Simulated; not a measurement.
All-electron atom: Si in [Ne] 3p2 4f2 (not the ground configuration).

All-electron calculation, non-relativistic Kohn-Sham, LDA (Slater exchange, Perdew-Zunger correlation), spin-polarised, spherical densities, point nucleus; open shells are filled with parallel spins first. Program: a radial shooting solver on a logarithmic mesh with Libxc functionals.

Energy parts (eV):
part                      energy
total                  -7808.696
kinetic                 7791.092
electron-nucleus      -18445.204
Hartree                 3365.739
exchange-correlation    -520.324

Orbitals (lengths in bohr, moments of r in powers of bohr; <r^-3> diverges for s and p1/2):
orbital	occ.	eigenvalue (eV)	<r^4>	<r^2>	<r^-3>	<1/r>
1s up	1	-1792.208	0.0007359	0.01688	-	13.53
1s down	1	-1791.934	0.0007357	0.01688	-	13.53
2s up	1	-155.9818	0.2820	0.3903	-	2.562
2s down	1	-155.6387	0.2780	0.3887	-	2.564
2p up	3	-113.5752	0.2955	0.3644	48.08	2.461
2p down	3	-113.1429	0.2883	0.3617	48.14	2.464
3p up	2	-16.6301	49.87	5.510	4.206	0.6176
3p down	0	-13.2592	60.44	5.924	4.100	0.6058
4f up	2	-0.6770	21150	116.4	0.002681	0.1143
4f down	0	-0.1928	72170	210.0	0.001162	0.08625

The highest occupied level is 4f up at -0.677 eV. The configuration is held as typed, so some empty levels lie below it. Summed over all electrons, <r^2> = 246.9 bohr^2, which gives a Langevin (diamagnetic) susceptibility term of -196 x 10^-6 cm^3/mol. Virial ratio -V/T = 2.00226. The density falls to 0.001 e/bohr^3 at r = 3.84 bohr.

Run time: the calculation behind this took 0.08 s of wall time on one thread (processor not recorded).
